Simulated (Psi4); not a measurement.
The aim was a calculation of I4Zr (SMILES [I][Zr]([I])([I])[I]), singlet, at a GFN2-xTB geometry (such geometries of metal compounds can be far from the true shape) (all electrons, no relativity) with PBE0/3-21G (Psi4 1.11).

Psi4 was given this input:
```
memory 2 GB

molecule mol {
0 1
Zr   -0.00000000    0.00000000
I     2.18545725   -0.64946479   -1.61123517
I     0.86527892    0.40345503    2.62347539
I    -1.19847694    2.33403420   -0.95396228
I    -1.85225923   -2.08802445   -0.05827794
}

set {
  basis 3-21g
  reference rks
  scf_type pk
}

energy('pbe0')
print_variables()
```

It wrote (shortened):

```
Traceback (most recent call last):
  File "psi4", line 375, in <module>
  File "<string>", line 15, in <module>
  File "site-packages/psi4/driver/molutil.py", line 285, in geometry
  File "site-packages/qcelemental/molparse/from_string.py", line 263, in from_string
  File "site-packages/qcelemental/molparse/from_string.py", line 243, in from_string
  File "site-packages/qcelemental/molparse/from_string.py", line 190, in parse_as_xyz_ish

qcelemental.exceptions.MoleculeFormatError: Unprocessable Molecule remnants under [psi4, xyz, xyz+, psi4+]:
0 1

Printing out the relevant lines from the Psithon --> Python processed input file:
    from psi4.driver.wrapper_database import database, db, DB_RGT, DB_RXN
    from psi4.driver.wrapper_autofrag import auto_fragments
    psi4_io = core.IOManager.shared_object()
    core.set_memory_bytes(2000000000)

--> mol = geometry("""
    0 1
    Zr   -0.00000000    0.00000000
    I     2.18545725   -0.64946479   -1.61123517
    I     0.86527892    0.40345503    2.62347539
    I    -1.19847694    2.33403420   -0.95396228

!------------------------------------------------------------------!
!                                                                  !
!  Unprocessable Molecule remnants under [psi4, xyz, xyz+, psi4+]: !
! 0 1                                                              !
!                                                                  !
!------------------------------------------------------------------!
```

What went wrong, and how is it mended?

The z coordinate of atom 1 was lost. The program stops before any SCF cycle: `qcelemental.exceptions.MoleculeFormatError: Unprocessable Molecule remnants under [psi4, xyz, xyz+, psi4+]:`. Mend: give three coordinates.
```diff
 0 1
-Zr   -0.00000000    0.00000000
-I     2.18545725   -0.64946479   -1.61123517
-I     0.86527892    0.40345503    2.62347539
-I    -1.19847694    2.33403420   -0.95396228
-I    -1.85225923   -2.08802445   -0.05827794
+Zr   -0.000000    0.000000   -0.000000
+I     2.185457   -0.649465   -1.611235
+I     0.865279    0.403455    2.623475
+I    -1.198477    2.334034   -0.953962
+I    -1.852259   -2.088024   -0.058278
 }
```
The mended run converges to -31084.80169 Eh.
